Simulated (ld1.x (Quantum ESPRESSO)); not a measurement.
# PW91 PAW dataset for Ca (Z = 20), scalar-relativistic all-electron reference.

Input for ld1.x (Quantum ESPRESSO) 7.5:

```
&input
   title='Ca', zed=20., rel=1, dft='PW91', iswitch=3,
   config='[Ar] 3d0 4s1.5 4p0',
   nld=3, rlderiv=3.60, eminld=-4.0, emaxld=5.0, deld=0.02
 /
 &inputp
   pseudotype=3, lpaw=.true., tm=.true., lloc=-1, rcloc=2.30,
   nlcc=.true., new_core_ps=.true., rcore=1.30,
   which_augfun='PSQ', rmatch_augfun_nc=.true.,
   file_pseudopw='Ca.UPF', file_wfcaegen='ae.wfc', file_wfcncgen='nc.wfc', file_beta='beta', file_chi='chi', file_wfcusgen='us.wfc'
 /
6
4S  1  0   1.50   0.00  2.55  3.30  0.0
4S  1  0   0.00   0.95  2.55  3.30  0.0
3P  2  1   6.00   0.00  1.95  2.15  0.0
4P  3  1   0.00   0.00  1.95  2.15  0.0
3D  3  2   0.00   0.00  2.50  2.85  0.0
3D  3  2   0.00   1.60  2.50  2.85  0.0
 &test
   configts(1)='3p6 3d0 4s1.5 4p0'
 /
```

Command:

```bash
ld1.x < Ca.in > Ca.out
```

The program printed (shortened: banner, matrices, multipoles, cross overlaps and the repeated all-electron block are left out):

```
[... start of the log left out ...]

     ------------------- End of pseudopotential generation -------------------

     Computing logarithmic derivative in   3.61661

       Warning: n=1, l=0 expected 0 nodes, found 1
       Setting wfc to zero for this iteration
       (This warning will only be printed once per wavefunction)

       Zero norm: self consistency problem; state:  3 (l=  0, j=0.0)

       Warning: n=2, l=1 expected 0 nodes, found 1
       Setting wfc to zero for this iteration
       (This warning will only be printed once per wavefunction)

       Zero norm: self consistency problem; state:  3 (l=  0, j=0.0)
       Zero norm: self consistency problem; state:  3 (l=  0, j=0.0)
       Zero norm: self consistency problem; state:  3 (l=  0, j=0.0)
       Zero norm: self consistency problem; state:  3 (l=  0, j=0.0)
       Zero norm: self consistency problem; state:  3 (l=  0, j=0.0)
       Zero norm: self consistency problem; state:  3 (l=  0, j=0.0)
       Zero norm: self consistency problem; state:  3 (l=  0, j=0.0)
       Zero norm: self consistency problem; state:  3 (l=  0, j=0.0)
       Zero norm: self consistency problem; state:  3 (l=  0, j=0.0)
       Zero norm: self consistency problem; state:  3 (l=  0, j=0.0)
       Zero norm: self consistency problem; state:  3 (l=  0, j=0.0)
       Zero norm: self consistency problem; state:  3 (l=  0, j=0.0)
       Zero norm: self consistency problem; state:  3 (l=  0, j=0.0)

 %%%%%%%%%%%%%%%%%%%%%%%%%%%%%%%%%%%%%%%%%%%%%%%%%%%%%%%%%%%%%%%%%%%%%%%%%%%%%%
     Error in routine run_pseudo (1):
     Errors in PS-KS equation
 %%%%%%%%%%%%%%%%%%%%%%%%%%%%%%%%%%%%%%%%%%%%%%%%%%%%%%%%%%%%%%%%%%%%%%%%%%%%%%

     stopping ...
```

The run stopped because the pseudo-atom solver did not find the valence states with the expected number of nodes, which is the usual sign of a ghost state.

The run took about 1.8 s on one core of a shared server CPU.
